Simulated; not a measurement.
`CBP` + `C#CB[SiH2]C` → `C#CBBC` + `C[SiH2]P`  (redistribution)

Isolated molecules relaxed with PBE0-D4/def2-TZVP; ΔE leaves out vibrations. CCSD(T)/CBS is the MP2 limit (def2-TZVPP, def2-QZVPP) plus CCSD(T) − MP2 in def2-TZVPP, frozen cores. DFT in def2-TZVPP. One conformer a species, not always the lowest.

```json
{"species": "`CBP`", "ωB97X-V energy (Eh)": "-407.86986"}
{"species": "`C#CB[SiH2]C`", "ωB97X-V energy (Eh)": "-432.76680"}
{"species": "`C#CBBC`", "ωB97X-V energy (Eh)": "-167.54227"}
{"species": "`C[SiH2]P`", "ωB97X-V energy (Eh)": "-673.09513"}
```

Problem. Work out ΔE.

Solution. ΔE = (-167.54227) + (-673.09513) − (-407.86986) − (-432.76680) = -0.00074 Eh = -0.02 eV. CCSD(T)/CBS gives 0.00 eV.

Largest T1 diagnostic among the species: 0.015.

In def2-TZVPP, CCSD(T) changes the Hartree–Fock value by +0.08 eV (the triples alone add +0.02 eV) and MP2 changes it by +0.06 eV.

Wall times of runs on species here: PBE0-D4/def2-TZVP vibrational analysis (3 runs), 62 s to 7.4 min each. They ran on 2 threads of various Arm Neoverse and Intel Xeon processors. Shared hosts; development build.
